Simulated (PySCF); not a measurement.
C2H10Al2O2, singlet, at a GFN2-xTB geometry (such geometries of metal compounds can be far from the true shape); PySCF with DF-B3LYP/cc-pVDZ.

Here is a job for PySCF.
```python
from pyscf import gto, scf, dft

mol = gto.M(
    atom='''
Al    1.35190151   -0.25392784   -0.03063847
Al   -1.35190151    0.25392784    0.03063847
O     0.22572182    1.19536812    0.05275813
C     0.48928968    2.57965935    0.20967542
H     1.43332411    2.71371721    0.74141478
H     0.55802806    3.06333856   -0.76596406
H    -0.31761012    3.04259541    0.78109662
H     2.08651786   -0.40790565    1.31800846
H     2.03257327   -0.36578378   -1.41136041
O    -0.22572182   -1.19536812   -0.05275813
C    -0.48928968   -2.57965935   -0.20967542
H    -1.43332411   -2.71371721   -0.74141478
H     0.31761012   -3.04259541   -0.78109662
H    -0.55802806   -3.06333856    0.76596406
H    -2.03257327    0.36578378    1.41136041
H    -2.08651786    0.40790565   -1.31800846
''',
    basis='cc-pvdz',
    verbose=4,
)

mf = dft.RKS(mol)
mf.xc = 'b3lyp'
mf.init_guess = '1e'
mf = mf.density_fit(auxbasis='def2-universal-jkfit')
mf = mf.newton()
mf.kernel()
mf.analyze()
```

What the program printed (banner, timings and long lists left out):

```
PySCF version 2.14.0

[INPUT] verbose = 4
[INPUT] num. atoms = 16
[INPUT] num. electrons = 64
[INPUT] charge = 0
[INPUT] spin (= nelec alpha-beta = 2S) = 0
[INPUT] symmetry False subgroup None
[INPUT] Mole.unit = angstrom
[INPUT] Symbol           X                Y                Z      unit          X                Y                Z       unit  Magmom
[INPUT]  1 Al     1.351901510000  -0.253927840000  -0.030638470000 AA    2.554723601286  -0.479854073002  -0.057898317176 Bohr   0.0
[INPUT]  2 Al    -1.351901510000   0.253927840000   0.030638470000 AA   -2.554723601286   0.479854073002   0.057898317176 Bohr   0.0
[INPUT]  3 O      0.225721820000   1.195368120000   0.052758130000 AA    0.426552420138   2.258918364836   0.099698416544 Bohr   0.0
[INPUT]  4 C      0.489289680000   2.579659350000   0.209675420000 AA    0.924623490776   4.874849666174   0.396229118853 Bohr   0.0
[INPUT]  5 H      1.433324110000   2.713717210000   0.741414780000 AA    2.708590015636   5.128182306419   1.401070878905 Bohr   0.0
[INPUT]  6 H      0.558028060000   3.063338560000  -0.765964060000 AA    1.054520203222   5.788870905220  -1.447462294660 Bohr   0.0
[INPUT]  7 H     -0.317610120000   3.042595410000   0.781096620000 AA   -0.600196141190   5.749672032759   1.476058688623 Bohr   0.0
[INPUT]  8 H      2.086517860000  -0.407905650000   1.318008460000 AA    3.942947309414  -0.770829963163   2.490675019260 Bohr   0.0
[INPUT]  9 H      2.032573270000  -0.365783780000  -1.411360410000 AA    3.841006808412  -0.691231165008  -2.667084637954 Bohr   0.0
[INPUT] 10 O     -0.225721820000  -1.195368120000  -0.052758130000 AA   -0.426552420138  -2.258918364836  -0.099698416544 Bohr   0.0
[INPUT] 11 C     -0.489289680000  -2.579659350000  -0.209675420000 AA   -0.924623490776  -4.874849666174  -0.396229118853 Bohr   0.0
[INPUT] 12 H     -1.433324110000  -2.713717210000  -0.741414780000 AA   -2.708590015636  -5.128182306419  -1.401070878905 Bohr   0.0
[INPUT] 13 H      0.317610120000  -3.042595410000  -0.781096620000 AA    0.600196141190  -5.749672032759  -1.476058688623 Bohr   0.0
[INPUT] 14 H     -0.558028060000  -3.063338560000   0.765964060000 AA   -1.054520203222  -5.788870905220   1.447462294660 Bohr   0.0
[INPUT] 15 H     -2.032573270000   0.365783780000   1.411360410000 AA   -3.841006808412   0.691231165008   2.667084637954 Bohr   0.0
[INPUT] 16 H     -2.086517860000   0.407905650000  -1.318008460000 AA   -3.942947309414   0.770829963163  -2.490675019260 Bohr   0.0

nuclear repulsion = 388.48749239017
number of shells = 60
number of NR pGTOs = 256
number of NR cGTOs = 142
basis = cc-pvdz
ecp = {}

******** <class 'pyscf.soscf.newton_ah.SecondOrderDFRKS'> ********
method = SecondOrderDFRKS
initial guess = 1e
damping factor = 0
level_shift factor = 0
DIIS = <class 'pyscf.scf.diis.CDIIS'>
diis_start_cycle = 1
diis_space = 8
diis_damp = 0
SCF conv_tol = 1e-09
SCF conv_tol_grad = None
SCF max_cycles = 50
direct_scf = False
XC library pyscf.dft.libxc version 7.1.2
    S. Lehtola, C. Steigemann, M. J. T. Oliveira, and M. A. L. Marques,  SoftwareX 7, 1–5 (2018)
XC functionals = b3lyp
    P. J. Stephens, F. J. Devlin, C. F. Chabalowski, and M. J. Frisch,  J. Phys. Chem. 98, 11623 (1994)
radial grids:
    Treutler-Ahlrichs [JCP 102, 346 (1995); DOI:10.1063/1.469408] (M4) radial grids

becke partition: Becke, JCP 88, 2547 (1988); DOI:10.1063/1.454033
pruning grids: <function nwchem_prune>
grids dens level: 3
symmetrized grids: False
atomic radii adjust function: <function treutler_atomic_radii_adjust>
small_rho_cutoff = 0
******** <class 'pyscf.df.df_jk.DFRKS'> Newton solver flags ********
SCF tol = 1e-09
conv_tol_grad = None
max. SCF cycles = 50
direct_scf = False
max_cycle_inner = 12
max_stepsize = 0.05
ah_start_tol = 1e+09
ah_level_shift = 0
ah_conv_tol = 1e-12
ah_lindep = 1e-14
ah_start_cycle = 1
ah_max_cycle = 40
ah_grad_trust_region = 2.5
kf_interval = 4
kf_trust_region = 5
canonicalization = True
Set conv_tol_grad to 3.16228e-05
Initial guess from hcore.
  HOMO = -17.3649264802123  LUMO = -17.3632856665618  gap/eV = 0.04465
tot grids = 192840
******** <class 'pyscf.df.df.DF'> ********
auxbasis = def2-universal-jkfit
  HOMO = 0.220265585567804  LUMO = 0.26941721246869  gap/eV = 1.33748
Initial guess E= -612.62792168724  |g|= 12.2595
macro= 0  E= -632.467672328657  delta_E= -19.8398  |g|= 13.9858  3 KF 15 JK
macro= 1  E= -666.632679459242  delta_E= -34.165  |g|= 13.6715  3 KF 15 JK
macro= 2  E= -693.407323001231  delta_E= -26.7746  |g|= 9.39857  3 KF 15 JK
macro= 3  E= -709.900926323958  delta_E= -16.4936  |g|= 3.78657  3 KF 15 JK
macro= 4  E= -714.969454704795  delta_E= -5.06853  |g|= 1.93562  3 KF 15 JK
macro= 5  E= -716.351455006967  delta_E= -1.382  |g|= 1.48949  2 KF 14 JK
macro= 6  E= -717.653160969068  delta_E= -1.30171  |g|= 0.449168  3 KF 16 JK
macro= 7  E= -717.700697893415  delta_E= -0.0475369  |g|= 3.80522e-05  6 KF 26 JK
macro= 8  E= -717.700697893461  delta_E= -4.54747e-11  |g|= 1.26618e-05  1 KF 3 JK
Canonicalize SCF orbitals
macro X = 9  E=-717.700697893461  |g|= 1.26618e-05  total 28 KF 144 JK
converged SCF energy = -717.700697893461
**** SCF Summaries ****
Total Energy =                        -717.700697893460756
Nuclear Repulsion Energy =             388.487492390169962
One-electron Energy =                -1763.477719080976385
Two-electron Energy =                  657.289528797345611
Two-electron Coulomb Energy =          726.644024863426580
DFT Exchange-Correlation Energy =      -69.354496066080927
HOMO-LUMO gap [eV] =                     1.337483893111037
**** MO energy ****
MO #1   energy= -56.0432261102342  occ= 2
MO #2   energy= -56.0432254159013  occ= 2
MO #3   energy= -19.1705529933804  occ= 2
MO #4   energy= -19.1705512396334  occ= 2
MO #5   energy= -10.2589476861677  occ= 2
MO #6   energy= -10.2589400020599  occ= 2
MO #7   energy= -4.12884908015646  occ= 2
MO #8   energy= -4.12879688728255  occ= 2
MO #9   energy= -2.68386223199191  occ= 2
MO #10  energy= -2.68381189335287  occ= 2
MO #11  energy= -2.68275122914532  occ= 2
MO #12  energy= -2.68234088410364  occ= 2
MO #13  energy= -2.67821123202128  occ= 2
MO #14  energy= -2.67818110850243  occ= 2
MO #15  energy= -1.05022845477352  occ= 2
MO #16  energy= -1.02984118307098  occ= 2
MO #17  energy= -0.725584052218957 occ= 2
MO #18  energy= -0.698059140567398 occ= 2
MO #19  energy= -0.537717655603763 occ= 2
MO #20  energy= -0.515889469242044 occ= 2
MO #21  energy= -0.494496050312728 occ= 2
MO #22  energy= -0.478090755142304 occ= 2
MO #23  energy= -0.469868367582094 occ= 2
MO #24  energy= -0.467047512528779 occ= 2
MO #25  energy= -0.401738526293959 occ= 2
MO #26  energy= -0.36019675192576  occ= 2
MO #27  energy= -0.359226796088339 occ= 2
MO #28  energy= -0.355870327859588 occ= 2
MO #29  energy= -0.31632812532724  occ= 2
MO #30  energy= -0.315633486331674 occ= 2
MO #31  energy= -0.286658604654968 occ= 2
MO #32  energy= -0.266744043806344 occ= 2
MO #33  energy= -0.0128113525232783 occ= 0
MO #34  energy= 0.031796682948766  occ= 0
MO #35  energy= 0.034124274310552  occ= 0
MO #36  energy= 0.0573372548875385 occ= 0
MO #37  energy= 0.0650878014145474 occ= 0
MO #38  energy= 0.0817143139885528 occ= 0
MO #39  energy= 0.0914240249437425 occ= 0
MO #40  energy= 0.0979287619284931 occ= 0
 ** Mulliken pop on meta-lowdin orthogonal AOs  **
 ** Mulliken pop  **
 ** Mulliken atomic charges  **
charge of    0Al =      0.67682
charge of    1Al =      0.67682
charge of    2O =     -0.58769
charge of    3C =     -0.05317
charge of    4H =      0.10894
charge of    5H =      0.10889
charge of    6H =      0.10894
charge of    7H =     -0.18136
charge of    8H =     -0.18136
charge of    9O =     -0.58769
charge of   10C =     -0.05317
charge of   11H =      0.10894
charge of   12H =      0.10894
charge of   13H =      0.10889
charge of   14H =     -0.18136
charge of   15H =     -0.18136
Dipole moment(X, Y, Z, Debye):  0.00000,  0.00000, -0.00000
```
